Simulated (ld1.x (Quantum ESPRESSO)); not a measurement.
**Building the ultrasoft potential for thulium (LDA (PZ), scalar-relativistic).**

ld1.x (Quantum ESPRESSO) 7.5 was run on this input:

```
&input
   title='Tm', zed=69., rel=1, dft='PZ', iswitch=3,
   config='[Xe] 4f13 5d0 6s2 6p0',
   nld=3, rlderiv=4.55, eminld=-6.0, emaxld=5.0, deld=0.02
 /
 &inputp
   pseudotype=3, tm=.true., lloc=-1, rcloc=1.85,
   nlcc=.true., rcore=1.70,
   which_augfun='PSQ', rmatch_augfun=1.50,
   file_pseudopw='Tm.UPF', file_wfcaegen='ae.wfc', file_wfcncgen='nc.wfc', file_beta='beta', file_chi='chi', file_wfcusgen='us.wfc'
 /
6
5S  1  0   2.00   0.00  1.80  2.15  0.0
6S  2  0   2.00   0.00  1.80  2.15  0.0
5P  2  1   6.00   0.00  1.95  2.15  0.0
6P  3  1   0.00   0.00  1.95  2.15  0.0
5D  3  2   0.00   0.00  3.05  4.20  0.0
5D  3  2   0.00   5.00  3.05  4.20  0.0
 &test
   configts(1)='5s2 5p6 5d0 6s2 6p0'
 /
```

Command:

```bash
ld1.x < Tm.in > Tm.out
```

Output (shortened: banner, matrices, multipoles, cross overlaps and the repeated all-electron block are left out):

```
[... start of the log left out ...]
     s(4F/4F) =  1.000000  <r> =   0.8109  <r2> =    0.9283  r(max) =   0.4921
     s(5D/5D) =  1.000000  <r> =   3.6100  <r2> =   17.1167  r(max) =   2.1242
     s(6S/6S) =  1.000000  <r> =   3.9151  <r2> =   17.5196  r(max) =   3.2492
     s(6P/6P) =  1.000000  <r> =   5.7423  <r2> =   38.1991  r(max) =   4.6688

     ------------------------ End of All-electron run ------------------------

     --------------------- Generating US pseudopotential ---------------------

      Generating local potential from pseudized AE potential:
      Matching radius rcloc =   1.8500

      Local pseudo, rcloc= 1.851 Estimated cut-off energy=     7.28 Ry

      Computing core charge for nlcc:

       r > 1.72 : true rho core
       r < 1.72 : rho core = a sin(br)/r    a=   1.65  b=   1.53

      Integrated core pseudo-charge :   2.70
      Wfc-us  5S rcutus= 2.151  Estimated cut-off energy=    12.12 Ry
      Wfc-us  6S rcutus= 2.151  Estimated cut-off energy=    24.67 Ry
      Wfc-us  5P rcutus= 2.151  Estimated cut-off energy=    18.11 Ry
      Wfc-us  6P rcutus= 2.151  Estimated cut-off energy=    32.34 Ry
      Wfc-us  5D rcutus= 4.224  Estimated cut-off energy=     6.42 Ry
      Wfc-us  5D rcutus= 4.224  Estimated cut-off energy=     8.12 Ry

     Q pseudized with Bessel functions
     Expected ecutrho=     162.7699 due to l1=  2   l2=  2

 %%%%%%%%%%%%%%%%%%%%%%%%%%%%%%%%%%%%%%%%%%%%%%%%%%%%%%%%%%%%%%%%%%%%%%%%%%%%%%
     Error in routine chargeps (1):
     negative rho
 %%%%%%%%%%%%%%%%%%%%%%%%%%%%%%%%%%%%%%%%%%%%%%%%%%%%%%%%%%%%%%%%%%%%%%%%%%%%%%

     stopping ...
```

The run stopped because the spherical valence density built from the smooth waves and the augmentation charge turned negative at some radius.

The run took about 0.18 s on one core of a shared server CPU.
